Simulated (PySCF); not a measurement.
Isomers of C5H12Se, mass 152.010 u with the commonest isotopes. Method: PBE0-D3(BJ)/def2-SVP geometry optimisation, gas phase (PySCF). One conformer each, none proved a minimum here; rigid rotors.

Question: Order these by out-of-plane moment Σ m c² = (Ia + Ib − Ic)/2, largest first.
A. `[CH3:1][Se:2][CH2:3][CH:4]([CH3:5])[CH3:6]` with C1–Se2–C3–C4 -176°, Se2–C3–C4–C5 173°
B. `[CH3:1][CH2:2][CH:3]([SeH:4])[CH2:5][CH3:6]` with C1–C2–C3–Se4 62°, C2–C3–Se4–H 64°, C2–C3–C5–C6 171°
C. `[CH3:1][CH2:2][CH2:3][Se:4][CH2:5][CH3:6]` with C1–C2–C3–Se4 -65°, C2–C3–Se4–C5 -179°, C3–Se4–C5–C6 179°

Answer: C (21.10 u·Å²), A (19.00 u·Å²), B (18.24 u·Å²).

Question: Order these by radius of gyration √(Σ m r²/M), smallest first.
A. `[CH3:1][CH2:2][CH:3]([SeH:4])[CH2:5][CH3:6]` with C1–C2–C3–Se4 62°, C2–C3–Se4–H 64°, C2–C3–C5–C6 171°
B. `[CH3:1][Se:2][CH2:3][CH:4]([CH3:5])[CH3:6]` with C1–Se2–C3–C4 -176°, Se2–C3–C4–C5 173°
C. `[CH3:1][CH2:2][CH2:3][Se:4][CH2:5][CH3:6]` with C1–C2–C3–Se4 -65°, C2–C3–Se4–C5 -179°, C3–Se4–C5–C6 179°

Answer: A (1.790 Å), C (1.850 Å), B (1.870 Å).

Question: Order these by rotational constant B, smallest first.
A. `[CH3:1][Se:2][CH2:3][CH:4]([CH3:5])[CH3:6]` with C1–Se2–C3–C4 -176°, Se2–C3–C4–C5 173°
B. `[CH3:1][CH2:2][CH:3]([SeH:4])[CH2:5][CH3:6]` with C1–C2–C3–Se4 62°, C2–C3–Se4–H 64°, C2–C3–C5–C6 171°
C. `[CH3:1][CH2:2][CH2:3][Se:4][CH2:5][CH3:6]` with C1–C2–C3–Se4 -65°, C2–C3–Se4–C5 -179°, C3–Se4–C5–C6 179°

Answer: C (1081 MHz), A (1123 MHz), B (1859 MHz).

```tsv
SMILES	point group	Ia (u·Å²)	Ib (u·Å²)	Ic (u·Å²)	κ	μa (D)	μb (D)	μc (D)
CCC[Se]CC	C1	73.51	467.66	498.99	-0.98	0.06	1.42	0.37
C[Se]CC(C)C	C1	100.11	450.20	512.31	-0.93	0.39	1.29	0.44
CCC([SeH])CC	Cs	233.64	271.90	469.06	0.44	0.00	1.44	0.45
```

Time and hardware: 3 timed runs behind this (PBE0-D3(BJ)/def2-SVP geometry optimisation; inputs of 18 atoms) took 30 s to 3.4 min of wall time each, on one thread of AMD EPYC or AMD EPYC 9R45 (where recorded). Some hosts were shared, so the times are rough.
